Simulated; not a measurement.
`[CH3][Zn][S][Si](F)(F)F` + NH₃ → `[CH3][Zn][NH2]` + `F[Si](F)(F)S`  (ligand exchange at a Zn–S bond)

Program: an electronic-structure code. Geometries: PBE0-D4/def2-TZVP. ΔE: electronic, gas phase. CCSD(T)/CBS adds triple-zeta CCSD(T) − MP2 to the extrapolated MP2 energy (def2 sets, frozen cores). This one scheme is used for every species. Scalar relativity is left out up to krypton. One conformer a species, not always the lowest.

```
                  species  CCSD(T)/CBS(def2) energy (Eh)
`[CH3][Zn][S][Si](F)(F)F`                    -2804.76398
                      NH₃                      -56.50880
         `[CH3][Zn][NH2]`                    -1874.15341
           `F[Si](F)(F)S`                     -987.07717
```

Work out ΔE.

ΔE = (-1874.15341) + (-987.07717) − (-2804.76398) − (-56.50880) = 0.04220 Eh = +26.5 kcal/mol.

Largest T1 diagnostic among the species: 0.014.

Leaving LDA and LC-ωPBE aside and taking each functional with its dispersion term where it has one, the values, not all of them listed here, spread over 3.8 kcal/mol, from BLYP-D4 to BHLYP-D4. LDA lies −1.0 kcal/mol from PBE without D4. The D4 term adds +1.5 kcal/mol with B3LYP and +0.9 kcal/mol with PBE0; it sums over pairs of atoms, weighted by their polarisabilities, and B3LYP, whose exchange is more repulsive, gets the larger term.

B3LYP here is the variant with VWN-RPA as its local correlation; programs differ in this.

Wall times of runs on species here (4 to 10 atoms): PBE0-D4/def2-TZVP relaxation (4 runs), 2.4 to 29 s each on 2 to 4 threads, plus one NVIDIA H100 GPU for one of the runs; PBE0-D4/def2-TZVP vibrational analysis (4 runs), 7.5 s to 1.7 min each on 2 to 4 threads, plus one NVIDIA H100 GPU for one of the runs. They ran on AMD EPYC 7R13 or Arm Neoverse V2 (where recorded). Some hosts and some GPUs were shared with other jobs. The program was a development build.
